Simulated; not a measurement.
Reactions of C$_{5}$H$_{10}$, SMILES `C=CC(C)C`.

Program: an electronic-structure code. Geometries: PBE0-D4/def2-TZVP. ΔE: electronic, gas phase. CCSD(T)/CBS adds triple-zeta CCSD(T) − MP2 to the extrapolated MP2 energy (def2 sets, frozen cores). This one scheme is used for every species. def2 core potentials past Kr. For I, Sn outer-core shells are correlated without core-valence functions, which leaves a few kJ/mol of doubt a bond. One conformer a species, not always the lowest.

(1) Order these by ΔE at CCSD(T)/CBS, lowest first. (Estimate.)
A. `C=CC(C)C` + `C=COCO` → `C=COCOC` + `C=CCC`
B. `C=CC(C)C` + `[F][SnH]([SH])[Cl]` → `C[S][SnH]([F])[Cl]` + `C=CCC`
C. `C=CC(C)C` + HI → `CC(C)I` + `C=C`

Largest T1 diagnostic: 0.013, for `[F][SnH]([SH])[Cl]`.

## Answers

(1) C (+1.2 kJ/mol), B (+13.5 kJ/mol), A (+44.0 kJ/mol).

Wall-clock times of runs on species here: PBE0-D4/def2-TZVP vibrational analysis (6 runs), 3.6 s to 2.5 min each. They ran on 2 to 4 threads of AMD EPYC 7R13 or Arm Neoverse V2 (where recorded). Some shared hosts; development build.
